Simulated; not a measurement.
Born–Oppenheimer molecular dynamics of CH$_{4}$BSSi (8 atoms, charge 1, multiplicity 1). It starts from a relaxed structure.

Level of theory: RHF/6-31G*.

- ensemble: NVT, Nosé–Hoover chain
- time step: 1 fs
- steps asked: 500
- set temperature: 1000 K
- thermostat: time constant 300 fs, chain length 1
- seed: 617449

First frame:

```xyz
8
Properties=species:S:1:pos:R:3
B -0.910 0.584 -0.383
C 0.334 1.161 0.205
Si 1.161 -0.322 0.338
S -0.317 -1.277 -0.956
H -2.035 0.866 -0.560
H 0.498 2.157 0.564
H 2.254 -1.059 0.953
H -0.986 -2.110 -0.161
```

(1) How far do the bonds stretch over the last three quarters of this one trajectory? (Pairs bonded in most of those frames.)

## Answers

(1) 
```json
{"bond": "B1–C2", "mean (Å)": "1.414", "spread (Å)": "0.047", "shortest": "1.33", "longest": "1.51"}
{"bond": "B1–H5", "mean (Å)": "1.170", "spread (Å)": "0.014", "shortest": "1.14", "longest": "1.20"}
{"bond": "C2–Si3", "mean (Å)": "1.763", "spread (Å)": "0.052", "shortest": "1.66", "longest": "1.89"}
{"bond": "C2–H6", "mean (Å)": "1.092", "spread (Å)": "0.027", "shortest": "1.04", "longest": "1.16"}
{"bond": "Si3–S4", "mean (Å)": "2.083", "spread (Å)": "0.038", "shortest": "2.00", "longest": "2.18"}
{"bond": "Si3–H7", "mean (Å)": "1.465", "spread (Å)": "0.050", "shortest": "1.39", "longest": "1.55"}
{"bond": "S4–H8", "mean (Å)": "1.343", "spread (Å)": "0.063", "shortest": "1.25", "longest": "1.44"}
```

Mean temperature of the second half: 943 K. The conserved energy stayed within 2.3 meV per atom of its start (net change 1.3 meV per atom), so the integration is sound. A run of 0.5 ps of so small a system gives no equilibrium averages. The orbitals stay closed-shell, which can raise the energy where a bond breaks towards radicals; this wasn't checked here. Limits of this set-up: the dipole of an ion depends on the origin.

The run took 8.7 min on 1 thread of Arm Neoverse V2, on a shared host, peak memory 0.13 GiB.
